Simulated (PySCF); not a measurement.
C9H8OS, SMILES Cc1csc(-c2ccco2)c1.

Coordinates come from a PBE-D3(BJ)/def2-SVP optimisation. Other conformers were not sampled.

Vertical ionisation energy (IE) and electron affinity (EA) in eV. Rows of orbital energies are one-electron estimates. Where ΔSCF, EOM or ADC give a negative EA the extra electron is unbound and the value depends on the basis.

| level | IE | EA |
|---|---|---|
| −ε(HOMO), −ε(LUMO), M06-2X/def2-SVP (PySCF) | 6.70 | 0.28 |
| −ε(HOMO), −ε(LUMO), PBE/def2-SVP (PySCF) | … | … |

### Question
Complete the blanks. (Estimate from the structure and the level; the computed values follow.)

### Answer

- −ε(HOMO), −ε(LUMO), PBE/def2-SVP (PySCF), IE: 4.78
- −ε(HOMO), −ε(LUMO), PBE/def2-SVP (PySCF), EA: 1.78
